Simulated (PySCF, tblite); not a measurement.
Isomers of C7H13N2P. All values are computed: GFN2-xTB (tblite) harmonic vibrations without scaling, gas phase. This tight-binding method is rough: wavenumbers can miss measured ones by several per cent, in bad cases by 10 to 20. One conformer each.

Electronic energies: PBE0/pcSseg-1 single points on the GFN2-xTB geometries (PySCF, gas phase).

| SMILES | electronic energy, lowest = 0 (kcal/mol) |
| --- | --- |
| CCCCn1cpc(C)n1 | 3.0 |
| Cc1pcnn1CC(C)C | 3.3 |
| CCn1cpc(N(C)C)c1 | 11.1 |
| CC(C)(C)Cn1cpcn1 | 5.3 |
| Cc1n[nH]c(C(C)(C)C)p1 | 0.0 |
| Cc1nn(C(C)(C)C)cp1 | 2.0 |

**Question.** How do GFN2-xTB zero-point energies change the relative energies?

**Answer.** 
| SMILES | ZPE (kcal/mol) | of it from modes above 1550 cm⁻¹ | electronic (kcal/mol) | with ZPE, lowest = 0 (kcal/mol) | lowest mode (cm⁻¹) | rings |
| --- | --- | --- | --- | --- | --- | --- |
| Cc1n[nH]c(C(C)(C)C)p1 | 120.4 | 56.8 | 0.0 | 0.0 | 16i | 1 |
| Cc1nn(C(C)(C)C)cp1 | 120.3 | 56.6 | 2.0 | 2.0 | 29 | 1 |
| CCCCn1cpc(C)n1 | 121.0 | 56.0 | 3.0 | 3.6 | 27 | 1 |
| Cc1pcnn1CC(C)C | 121.0 | 56.2 | 3.3 | 4.0 | 23 | 1 |
| CC(C)(C)Cn1cpcn1 | 121.1 | 56.5 | 5.3 | 6.1 | 29 | 1 |
| CCn1cpc(N(C)C)c1 | 120.1 | 55.8 | 11.1 | 10.8 | 40 | 1 |

The zero-point energies span 1.0 kcal/mol, from `CCn1cpc(N(C)C)c1` to `CC(C)(C)Cn1cpcn1`. Slightly imaginary modes are left out of the zero-point energy: `Cc1n[nH]c(C(C)(C)C)p1` 16.4i cm⁻¹. The order is unchanged.

**Question.** And how do the electronic energies of GFN2-xTB itself compare?

**Answer.** `Cc1n[nH]c(C(C)(C)C)p1` 4.0; `Cc1nn(C(C)(C)C)cp1` 0.0; `CCCCn1cpc(C)n1` 3.9; `Cc1pcnn1CC(C)C` 2.2; `CC(C)(C)Cn1cpcn1` 3.5; `CCn1cpc(N(C)C)c1` 2.1 kcal/mol, lowest = 0. Against the energies above, taken from the same isomer `Cc1n[nH]c(C(C)(C)C)p1`, the largest difference is 13.0 kcal/mol.

**Question.** What do entropy and thermal enthalpy add at 298.15 K and 1 bar (rigid rotor, harmonic oscillator, one conformer each)?

**Answer.** 
```
            SMILES  point group  symmetry number  S (cal/(mol K))  H − H(0) (kcal/mol)  ZPE + H − H(0) − TS (kcal/mol)
Cc1nn(C(C)(C)C)cp1           Cs                1            106.9                 7.95                            96.4
    CCCCn1cpc(C)n1           C1                1            108.9                 7.80                            96.4
  CC(C)(C)Cn1cpcn1           C1                1            103.0                 7.46                            97.9
  CCn1cpc(N(C)C)c1           C1                1            107.3                 7.95                            96.0
```

Not tabulated: `Cc1n[nH]c(C(C)(C)C)p1` (lowest mode only 16i cm⁻¹); `Cc1pcnn1CC(C)C` (lowest mode only 23 cm⁻¹).

Wall-clock times with 23 atoms in the input, where recorded: PBE0/pcSseg-1 NMR shielding in PySCF (6 runs), 46 s to 1.7 min each. They ran on one thread of various Arm Neoverse processors (where recorded). Some hosts were shared with other jobs.
